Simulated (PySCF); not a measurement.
# Ionisation energy of Bh⁷²⁺ by level of theory

Bh⁷²⁺ [Ar] 3d10 4s2 4p5 (2P) → Bh⁷³⁺ [Ar] 3d10 4s2 4p4 (3P), as a difference of total energies. Calculation: PySCF 2.14, in an uncontracted even-tempered set (17 s from 13 bohr⁻², ratio 2.5; 14 p from 17 bohr⁻², ratio 2.5; 7 d from 30 bohr⁻², ratio 2.5; 4 f from 83 bohr⁻², ratio 2.7; 4 g from 120 bohr⁻², ratio 2.7); the spin-free X2C one-electron Hamiltonian (Gaussian nucleus). Correlated levels: outer shells: [Ne] frozen; virtual orbitals above 40 to 60 times the deepest correlated orbital energy dropped. The calculations carry no spin-orbit coupling.

| method | ionisation energy (eV) |
| --- | --- |
| UHF | 5831.0 |
| LDA | 5834.2 |
| PBE | 5833.5 |
| PBE0 | 5833.3 |
| r2SCAN | 5833.5 |
| r2SCANh | 5833.4 |
| PW91 | 5834.3 |
| MP2 (outer shells) | 5832.8 |
| SCS-MP2 (outer shells) | 5832.7 |

Spin-orbit coupling is strong in these open shells (close to jj coupling). The scalar numbers leave it out and a first-order estimate fails, so it can dominate the gap to the real levels.

Breit and QED terms and the two-electron picture change are absent.

For comparison: 5640 ± 70 eV (theoretical estimate listed by NIST; NIST Atomic Spectra Database, ionization energies).
